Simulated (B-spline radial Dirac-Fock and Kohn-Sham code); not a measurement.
Level of theory: Dirac-Fock (average of configuration) total-energy differences with a finite nucleus, the Breit interaction including its frequency dependence, and self-energy and vacuum-polarisation corrections; a radial atomic solver. Correlation energy is missing from these numbers.

Q: Identify the element and charge state from the binding energies below (tabulated ground configuration; the least bound level is included).

```tsv
level	binding energy (eV)
K	9771.2
L1	1312.7
L3	1134.7
M1	246.1
M2	194.8
M3	191.5
M4,5	109.8
```

A: Zn⁵⁺: Z = 30 with 25 electrons, [Ar] 3d7. The hydrogen-like estimate √(E/Ry) = 26.8 for the K level lies 3.2 below Z; the outermost level, at 109.8 eV, fixes the charge.

Q: An atom or ion in its tabulated ground configuration has these computed binding energies (the last is its least bound level). Which is it?

```tsv
level	binding energy (eV)
1s	145466.6
2s	35614.7
2p	31320.3
```

A: Cf⁸⁹⁺: Z = 98 with 9 electrons, [He] 2s2 2p5. The hydrogen-like estimate √(E/Ry) = 103.4 for the K level lies 5.4 above Z (screening lowers it, relativity raises it); the outermost level, at 31320.3 eV, fixes the charge.

Q: Identify the element and charge state from the binding energies below (tabulated ground configuration; the least bound level is included).

```csv
level,binding energy (eV)
1s,61508.5
2p1/2,11694.6
2p3/2,10719.3
3s,4232.9
3p1/2,4021.8
3p3/2,3800.3
3d,3434.3
```

A: Tm⁴²⁺: Z = 69 with 27 electrons, [Ar] 3d9. The hydrogen-like estimate √(E/Ry) = 67.2 for the K level lies 1.8 below Z (screening lowers it, relativity raises it); the outermost level, at 3434.3 eV, fixes the charge.

Q: Identify the element and charge state from the binding energies below (tabulated ground configuration; the least bound level is included).

```tsv
level	binding energy (eV)
1s	92149.8
2s	18028.9
2p3/2	15053.6
3d3/2	4304.7
4p1/2	2249.9
4p3/2	2092.5
4d	1856.4
```

A: Bi³⁸⁺: Z = 83 with 45 electrons, [Kr] 4d9. The hydrogen-like estimate √(E/Ry) = 82.3 for the K level lies 0.7 below Z (screening lowers it, relativity raises it); the outermost level, at 1856.4 eV, fixes the charge.
